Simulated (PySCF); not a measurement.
NMR parameters of GeEt2H2

GeEt2H2, C4H12Ge, point group C1.

Geometry (Å), atoms numbered from 1 in this order:
```xyz
17

Ge   -0.4165   -0.0087   -0.2888
C    -0.4505   -0.0393    1.6732
C    -1.8460    0.1021    2.2680
H     0.2104    0.7688    2.0295
H     0.0176   -0.9841    1.9966
H    -1.8254    0.0825    3.3697
H    -2.3213    1.0485    1.9653
H    -2.5108   -0.7124    1.9397
C     1.4227   -0.0435   -0.9724
C     1.5191   -0.0364   -2.4926
H     1.9143   -0.9375   -0.5533
H     1.9502    0.8252   -0.5436
H     2.5659   -0.0448   -2.8366
H     1.0235   -0.9154   -2.9349
H     1.0411    0.8568   -2.9257
H    -1.1310    1.2679   -0.7954
H    -1.1918   -1.2304   -0.8385
```

GIAO calculations in PySCF 2.14.0 with density-fitted response routines on the PBE0-D3(BJ)/def2-SVP structure: isolated species, non-relativistic, equivalent atoms averaged; basis pcSseg-1 (pcSseg-2 on Ge).

Problem. Give the isotropic shieldings (ppm) with B3LYP, PBE, PBE0.

Solution. 
```tsv
atoms	environment	B3LYP	PBE	PBE0
Ge1	germanium bonded to 2 C, 2 H	1389	1370	1431
C3/C10	carbon bonded to C, 3 H	165.9	166.8	171.8
C2/C9	carbon bonded to C, Ge, 2 H	169.6	169.7	176.7
H16/H17	hydrogen on a germanium bonded to 2 C	27.60	27.28	27.45
H6/H7/H8/H13/H14/H15	hydrogen on a carbon bonded to C	30.20	30.02	30.11
H4/H5/H11/H12	hydrogen on a carbon bonded to C, Ge	30.59	30.30	30.50
HOMO–LUMO gap (eV)	–	8.43	6.89	8.91
```

Problem. And the chemical shifts, against references computed in the same way?

Solution. 
```tsv
atoms	nucleus, reference	B3LYP	PBE	PBE0
C3/C10	13C, TMS	13.3	13.2	12.6
C2/C9	13C, TMS	9.7	10.4	7.7
H16/H17	1H, TMS	3.78	3.92	3.82
H6/H7/H8/H13/H14/H15	1H, TMS	1.19	1.18	1.16
H4/H5/H11/H12	1H, TMS	0.79	0.89	0.76
```

Problem. Which part of the shielding of Ge1 depends on the functional?

Solution. Diamagnetic: B3LYP 2761, PBE 2761, PBE0 2762 ppm; paramagnetic: B3LYP -1372, PBE -1391, PBE0 -1330 ppm. The diamagnetic part, set mainly by inner electrons, hardly moves; the paramagnetic part goes with low-lying magnetically allowed excitations and carries the spread.

Problem. What couplings does PBE/pcJ-1 (pcSseg-1 on Ge) (without the spin–dipole term) give?

Solution. 1J(C2,H4) = 121.7, 1J(C3,H6) = 121.2, 1J(C2,C3) = 29.5, 2J(H6,H7) = -12.4, 2J(H4,H5) = -12.4, 2J(H16,H17) = 8.7, 2J(C2,H16) = 5.1, 2J(C3,H4) = -3.2, 2J(C2,H6) = -2.6, 2J(C2,C9) = 2.1, 3J(H4,H6) = 8.5, 3J(H4,H16) = 3.3, 3J(C2,C10) = 3.1 Hz (averaged over equivalent pairs; isotopes 13C, 1H).

Relativistic effects, spin–orbit coupling among them, are left out; they matter for Ge and for the light atoms bonded to it.

Wall times with 17 atoms in the input: B3LYP/pcSseg-1 Ge:pcSseg-2 NMR shielding, 23 s; PBE/pcSseg-1 Ge:pcSseg-2 NMR shielding, 30 s; PBE0/pcSseg-1 Ge:pcSseg-2 NMR shielding, 32 s; PBE/pcJ-1 Ge:pcSseg-1 indirect spin-spin coupling, 39 s. They ran on one thread of Arm Neoverse V2. The times give a sense of scale, and aren't a controlled comparison. The hosts were shared with other jobs, which can slow a run.
